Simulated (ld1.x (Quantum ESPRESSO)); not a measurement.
# Building the TM potential for arsenic (As) (PBE, scalar-relativistic).

ld1.x (Quantum ESPRESSO) 7.5 was run on this input:

```
&input
   title='As', zed=33., rel=1, dft='PBE', iswitch=3,
   config='[Ar] 3d10 4s2 4p2',
   nld=3, rlderiv=1.80, eminld=-13.0, emaxld=5.0, deld=0.04
 /
 &inputp
   pseudotype=2, tm=.true., lloc=0,
   nlcc=.true., rcore=0.30,
   file_pseudopw='As.UPF', file_wfcaegen='ae.wfc', file_wfcncgen='nc.wfc', file_beta='beta', file_chi='chi'
 /
3
3P  2  1   6.00   0.00  0.60  0.60  0.0
3D  3  2  10.00   0.00  0.95  0.95  0.0
4S  1  0   2.00   0.00  1.65  1.65  0.0
 &test
   configts(1)='3p6 3d10 4s2 4p2'
 /
```

Command:

```bash
ld1.x < As.in > As.out
```

The program printed (shortened: banner, matrices, multipoles, cross overlaps and the repeated all-electron block are left out):

```
[... start of the log left out ...]

     ------------------------ End of All-electron run ------------------------

     --------------------- Generating NC pseudopotential ---------------------

      Generating local pot.: lloc=0, matching radius rcloc =   1.6500

      Computing core charge for nlcc:

       r > 0.30 : true rho core
       r < 0.30 : rho core = a sin(br)/r    a=  73.55  b=   8.55

      Integrated core pseudo-charge :   7.32

      Wfc   3P  rcut= 0.594  Using Troullier-Martins method

      Wfc   3D  rcut= 0.955  Using Troullier-Martins method

     ------------------- End of pseudopotential generation -------------------

     Computing logarithmic derivative in   1.79456

       Warning: n=2, l=1 expected 0 nodes, found 1
       Setting wfc to zero for this iteration
       (This warning will only be printed once per wavefunction)

       Warning: n=3, l=2 expected 0 nodes, found 1
       Setting wfc to zero for this iteration
       (This warning will only be printed once per wavefunction)

 %%%%%%%%%%%%%%%%%%%%%%%%%%%%%%%%%%%%%%%%%%%%%%%%%%%%%%%%%%%%%%%%%%%%%%%%%%%%%%
     Error in routine run_pseudo (1):
     Errors in PS-KS equation
 %%%%%%%%%%%%%%%%%%%%%%%%%%%%%%%%%%%%%%%%%%%%%%%%%%%%%%%%%%%%%%%%%%%%%%%%%%%%%%

     stopping ...
```

The run stopped because the pseudo-atom solver did not find the valence states with the expected number of nodes, which is the usual sign of a ghost state.

The run took about 0.33 s on one core of a shared server CPU.
